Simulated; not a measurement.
One change: `C[O][Ga]([NH2])[Cl]` becomes `C[O][Ga]([NH2])[F]`.

PBE0-D4/def2-TZVP geometries, multiplicity 1. Each molecule was computed in one conformer, which needn't be the lowest.

Scalar relativity is left out up to krypton.

| property | `C[O][Ga]([NH2])[Cl]` |
| --- | --- |
| size of the dipole moment (B3LYP/def2-TZVPP) / D | 1.39 |
| LUMO energy (PBE0/def2-TZVPP) / eV | -0.62 |
| LUMO energy (B3LYP/def2-TZVPP) / eV | -0.96 |
| HOMO energy (ωB97M-V/def2-TZVPP) / eV | -10.05 |
| HOMO–LUMO gap (PBE0/def2-TZVPP) / eV | 7.05 |
| LUMO energy (ωB97M-V/def2-TZVPP) / eV | 1.17 |

Task: What does the change do to each property? (Estimate.)

Result: The calculation gave: 
| property | `C[O][Ga]([NH2])[F]` | shift |
| --- | --- | --- |
| size of the dipole moment (B3LYP/def2-TZVPP) / D | 1.67 | 0.28 |
| LUMO energy (PBE0/def2-TZVPP) / eV | -0.66 | -0.04 |
| LUMO energy (B3LYP/def2-TZVPP) / eV | -1.03 | -0.07 |
| HOMO energy (ωB97M-V/def2-TZVPP) / eV | -10.12 | -0.07 |
| HOMO–LUMO gap (PBE0/def2-TZVPP) / eV | 7.07 | 0.02 |
| LUMO energy (ωB97M-V/def2-TZVPP) / eV | 1.10 | -0.07 |

Dipoles are sizes alone; their direction can turn.

B3LYP here is the variant with VWN-RPA as its local correlation; programs differ in this.

Positive LUMOs are unbound, so they and the gaps depend on the basis.

Wall-clock times of runs on species here (10 atoms): PBE0-D4/def2-TZVPP single point (2 runs), 4 to 7.5 s each on 2 threads; wB97M-V/def2-TZVPP single point (2 runs), 14 to 22 s each on 2 threads; PBE0-D4/def2-TZVP relaxation (2 runs), 27 to 33 s each on one NVIDIA H100 GPU, with 2 threads. The processor was AMD EPYC 7R13. The hosts and some GPUs were shared, and the program was a development build.
